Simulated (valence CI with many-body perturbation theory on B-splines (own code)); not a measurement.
# Mc⁶⁵⁺: E2, M1 decay

Computed by valence CI with perturbative core correlation (CI+MBPT): four valence electrons over a frozen Dirac-Fock core [Kr] 4d10, radial functions for each j: 8 s, 8 p, 9 d, 9 f, 6 g, 3 h, 2 i, with the one-electron correlation potential Σ1 (screened to all orders), the two-electron term Σ2, the three-electron term Σ3, Breit, model QED; selected single and double excitations, second order for the rest, scaled by the run's own slope (own B-spline code, finite nucleus).

No measured spectrum was set against this ion. As an estimate, large intervals hold to a few tenths of a per cent, small ones and those within an open d or f shell to about a per cent. Only levels of the ground parity were solved; by the run's estimate the other parity begins above the list, which can be wrong where configurations are misplaced. The start configuration was taken from a lighter ion of the sequence.

Lines 1 to 50 of 120 in falling wavelength, among levels below 1152800 cm⁻¹, chosen from the decays that carry over 1 % of a level's rate. Wavelengths and rates use the calculated energies. Electric multipoles are in the length gauge, E1 and E2 with the static RPA response of the core. Weak lines are less certain than strong ones. Lines between different terms over intervals too small for the method are left out, as are lines whose strength nearly cancels. Branching is blank where the lifetime is uncertain.

Levels are named by their leading jj configuration (3d3/2^4 stands for four electrons in 3d with j = 3/2), which in mixed levels can hold well under half, so a name can repeat and another be missing. Letters in brackets count levels of one name in rising energy.

| λ vac (nm) | Upper | Lower | Type | A (s⁻¹) | Branch % |
| --- | --- | --- | --- | --- | --- |
| 2722 | (4f5/2^3 4f7/2) J=8 | (4f5/2^3 4f7/2) J=7 | M1 | 3.18e-01 | 100.0 |
| 1828 | (4f5/2^3 4f7/2) J=7 | (4f5/2^3 4f7/2) J=6 [a] | M1 | 1.84e+00 | 100.0 |
| 275.3 | (4f5/2^3 4f7/2) J=3 [c] | (4f5/2^3 4f7/2) J=4 [c] | M1 | 4.27e+02 | 1.9 |
| 173.5 | (4f5/2^3 4f7/2) J=6 [a] | (4f5/2^3 4f7/2) J=5 [a] | M1 | 2.78e+03 | 96.4 |
| 163.3 | (4f5/2^4) J=2 | (4f5/2^4) J=4 | E2 | 4.60e-02 | 100.0 |
| 136.4 | (4f5/2^3 4f7/2) J=2 [c] | (4f5/2^3 4f7/2) J=1 [b] | M1 | 4.29e+03 | 4.3 |
| 130.2 | (4f5/2^3 4f7/2) J=4 [b] | (4f5/2^3 4f7/2) J=3 [b] | M1 | 2.30e+03 | 3.6 |
| 114.9 | (4f5/2^3 4f7/2) J=5 [b] | (4f5/2^3 4f7/2) J=4 [a] | M1 | 2.74e+03 | 2.9 |
| 99.77 | (4f5/2^3 4f7/2) J=6 [b] | (4f5/2^3 4f7/2) J=5 [b] | M1 | 1.17e+03 | 23.1 |
| 97.61 | (4f5/2^3 4f7/2) J=3 [c] | (4f5/2^3 4f7/2) J=4 [b] | M1 | 1.67e+03 | 7.3 |
| 96.59 | (4f5/2^3 4f7/2) J=4 [c] | (4f5/2^3 4f7/2) J=5 [b] | M1 | 3.03e+03 | 5.1 |
| 96.53 | (4f5/2^3 4f7/2) J=5 [c] | (4f5/2^3 4f7/2) J=4 [b] | M1 | 3.23e+03 |  |
| 83.16 | (4f5/2^3 4f7/2) J=5 [b] | (4f5/2^3 4f7/2) J=5 [a] | M1 | 2.50e+03 | 2.7 |
| 71.30 | (4f5/2^4) J=0 | (4f5/2^4) J=2 | E2 | 1.23e+01 | 100.0 |
| 70.92 | (4f5/2^3 4f7/2) J=5 [c] | (4f5/2^3 4f7/2) J=5 [b] | M1 | 1.84e+03 |  |
| 69.96 | (4f5/2^3 4f7/2) J=4 [c] | (4f5/2^3 4f7/2) J=3 [b] | M1 | 2.07e+04 | 34.5 |
| 63.53 | (4f5/2^3 4f7/2) J=6 [b] | (4f5/2^3 4f7/2) J=7 | M1 | 2.60e+03 | 51.1 |
| 63.43 | (4f5/2^3 4f7/2) J=4 [b] | (4f5/2^3 4f7/2) J=5 [a] | M1 | 1.21e+03 | 1.9 |
| 61.67 | (4f5/2^3 4f7/2) J=3 [c] | (4f5/2^3 4f7/2) J=2 [b] | M1 | 1.61e+03 | 7.0 |
| 61.40 | (4f5/2^3 4f7/2) J=6 [b] | (4f5/2^3 4f7/2) J=6 [a] | M1 | 1.08e+03 | 21.2 |
| 60.60 | (4f5/2^3 4f7/2) J=2 [c] | (4f5/2^3 4f7/2) J=2 [b] | M1 | 3.56e+03 | 3.6 |
| 55.79 | (4f5/2^3 4f7/2) J=3 [c] | (4f5/2^3 4f7/2) J=3 [b] | M1 | 4.75e+03 | 20.6 |
| 53.10 | (4f5/2^3 4f7/2) J=3 [c] | (4f5/2^3 4f7/2) J=2 [a] | M1 | 4.87e+03 | 21.2 |
| 52.47 | (4f5/2^3 4f7/2) J=4 [c] | (4f5/2^3 4f7/2) J=4 [a] | M1 | 7.50e+03 | 12.5 |
| 52.30 | (4f5/2^3 4f7/2) J=2 [c] | (4f5/2^3 4f7/2) J=2 [a] | M1 | 2.35e+03 | 2.3 |
| 51.78 | (4f5/2^3 4f7/2) J=3 [c] | (4f5/2^3 4f7/2) J=3 [a] | M1 | 9.87e+02 | 4.3 |
| 51.02 | (4f5/2^3 4f7/2) J=2 [c] | (4f5/2^3 4f7/2) J=3 [a] | M1 | 2.24e+03 | 2.2 |
| 49.11 | (4f5/2^3 4f7/2) J=5 [c] | (4f5/2^3 4f7/2) J=6 [a] | M1 | 1.70e+03 |  |
| 45.35 | (4f5/2^3 4f7/2) J=6 [b] | (4f5/2^3 4f7/2) J=5 [a] | M1 | 2.16e+02 | 4.2 |
| 44.07 | (4f5/2^3 4f7/2) J=3 [c] | (4f5/2^3 4f7/2) J=4 [a] | M1 | 8.09e+02 | 3.5 |
| 43.85 | (4f5/2^3 4f7/2) J=5 [c] | (4f5/2^3 4f7/2) J=4 [a] | M1 | 3.18e+03 |  |
| 38.37 | (4f5/2^2 4f7/2^2) J=3 [b] | (4f5/2^3 4f7/2) J=3 [c] | M1 | 3.51e+04 | 3.5 |
| 38.28 | (4f5/2^3 4f7/2) J=5 [c] | (4f5/2^3 4f7/2) J=5 [a] | M1 | 3.47e+03 |  |
| 34.84 | (4f5/2^2 4f7/2^2) J=4 [c] | (4f5/2^3 4f7/2) J=4 [c] | M1 | 1.03e+05 | 5.0 |
| 34.50 | (4f5/2^2 4f7/2^2) J=5 [b] | (4f5/2^3 4f7/2) J=6 [b] | M1 | 2.32e+04 | 2.3 |
| 33.68 | (4f5/2^2 4f7/2^2) J=3 [b] | (4f5/2^3 4f7/2) J=4 [c] | M1 | 5.64e+04 | 5.7 |
| 33.34 | (4f5/2^2 4f7/2^2) J=7 [b] | (4f5/2^3 4f7/2) J=6 [b] | M1 | 8.83e+03 |  |
| 31.38 | (4f5/2^2 4f7/2^2) J=0 [a] | (4f5/2^3 4f7/2) J=1 [b] | M1 | 1.03e+05 |  |
| 29.87 | (4f5/2^2 4f7/2^2) J=5 [a] | (4f5/2^3 4f7/2) J=5 [b] | M1 | 2.58e+05 | 12.1 |
| 29.44 | (4f5/2^2 4f7/2^2) J=4 [b] | (4f5/2^3 4f7/2) J=4 [b] | M1 | 1.08e+05 | 7.5 |
| 29.21 | (4f5/2^2 4f7/2^2) J=6 [a] | (4f5/2^3 4f7/2) J=6 [a] | M1 | 2.42e+05 | 8.5 |
| 28.32 | (4f5/2^2 4f7/2^2) J=4 [c] | (4f5/2^3 4f7/2) J=4 [b] | M1 | 2.79e+04 | 1.3 |
| 28.02 | (4f5/2^3 4f7/2) J=1 [b] | (4f5/2^4) J=0 | M1 | 1.07e+06 | 93.9 |
| 27.91 | (4f5/2^3 4f7/2) J=1 [a] | (4f5/2^4) J=2 | M1 | 8.10e+05 | 100.0 |
| 27.54 | (4f5/2^2 4f7/2^2) J=3 [b] | (4f5/2^3 4f7/2) J=4 [b] | M1 | 1.50e+05 | 15.1 |
| 27.20 | (4f5/2^2 4f7/2^2) J=2 [a] | (4f5/2^3 4f7/2) J=2 [b] | M1 | 3.07e+04 | 1.4 |
| 27.12 | (4f5/2^3 4f7/2) J=5 [a] | (4f5/2^4) J=4 | M1 | 1.62e+06 | 100.0 |
| 26.97 | (4f5/2^2 4f7/2^2) J=7 [a] | (4f5/2^3 4f7/2) J=7 | M1 | 5.97e+05 | 39.6 |
| 26.86 | (4f5/2^2 4f7/2^2) J=3 [a] | (4f5/2^3 4f7/2) J=2 [b] | M1 | 1.11e+05 | 5.2 |
| 26.71 | (4f5/2^3 4f7/2) J=3 [a] | (4f5/2^4) J=2 | M1 | 3.11e+04 | 6.3 |

The calculation behind this took 3.5 min of wall time on one thread of Intel Xeon at 2.3 GHz. The host was shared with other jobs, which can slow a run.
